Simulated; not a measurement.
Reactions of C2H4Cl2Sn (`C=[CH][SnH]([Cl])[Cl]`).

Calculated with an electronic-structure code (gas phase, PBE0-D4/def2-TZVP geometries, no zero-point term in ΔE). CCSD(T)/CBS adds triple-zeta CCSD(T) − MP2 to the extrapolated MP2 energy (def2 sets, frozen cores). This one scheme is used for every species, atoms too. DFT in def2-TZVPP. Open shells (•) are unrestricted, without spin–orbit coupling. Spin–orbit coupling would lower the free atoms: a little for Cl. Elements past krypton have def2 core potentials. Bonds to Se, Sn are less sure, by a few kJ/mol each and by 10 to 20 or more in all where they break to atoms, as the def2 sets lack core-valence functions. Scalar relativity is left out up to krypton. Each species was taken in one conformer, which may not be the lowest.

```csv
reaction,ωB97M-V (kJ/mol),B2PLYP (kJ/mol),ωB97X-V (kJ/mol),CCSD(T)/CBS(def2) (kJ/mol)
`C=[CH][SnH]([Cl])[Cl]` → Cl• + `C=[CH][SnH][Cl]`•,392,376,397,403
`C=[CH][SnH]([Cl])[Cl]` + ethanol → `C=COCC` + `[Cl][SnH2][Cl]`,27,29,24,41
`C=[CH][SnH]([Cl])[Cl]` + `CC(C)CS` → `[SH][SnH]([Cl])[Cl]` + `C=CCC(C)C`,-83,-83,-82,-81
`C=[CH][SnH]([Cl])[Cl]` + `Cl[Si]([SeH])([SeH])[SeH]` → `C=[CH][Sn]([Cl])([Cl])[Cl]` + `[SeH][SiH]([SeH])[SeH]`,9,3,6,5
`C=[CH][SnH]([Cl])[Cl]` + HCl → `[Cl][SnH]([Cl])[Cl]` + ethylene,-91,-93,-92,-87
`C=[CH][SnH]([Cl])[Cl]` + H₂S → `[SH][SnH]([Cl])[Cl]` + ethylene,-65,-67,-64,-64
`C=[CH][SnH]([Cl])[Cl]` + `BCO[SiH2][SiH3]` → `B[CH2][SnH]([Cl])[Cl]` + `C=CO[SiH2][SiH3]`,-60,-61,-58,-62
`C=[CH][SnH]([Cl])[Cl]` + `CCF` → `C=CCCF` + `[Cl][SnH2][Cl]`,24,27,23,32
`C=[CH][SnH]([Cl])[Cl]` + H₂ → `C=[CH][SnH2][Cl]` + HCl,77,76,77,82
`C=[CH][SnH]([Cl])[Cl]` + `C=C[SiH](F)Cl` → `[F][SnH]([Cl])[Cl]` + `C=C[SiH](Cl)C=C`,81,83,77,85
```

Largest T1 diagnostic: 0.019, for `C=[CH][SnH][Cl]`•.

Wall-clock times of runs on species here (2 to 18 atoms): PBE0-D4/def2-TZVPP single point (25 runs), 0.05 to 17 s each on 2 to 4 threads, plus one NVIDIA H100 GPU for 3 of the runs; PBE0-D4/def2-TZVP vibrational analysis (21 runs), 0.15 s to 4.1 min each on 2 to 4 threads, plus one NVIDIA H100 GPU for one of the runs. They ran on various AMD EPYC, Arm Neoverse and Intel Xeon processors (where recorded). Some hosts and some GPUs were shared with other jobs. The program was a development build.
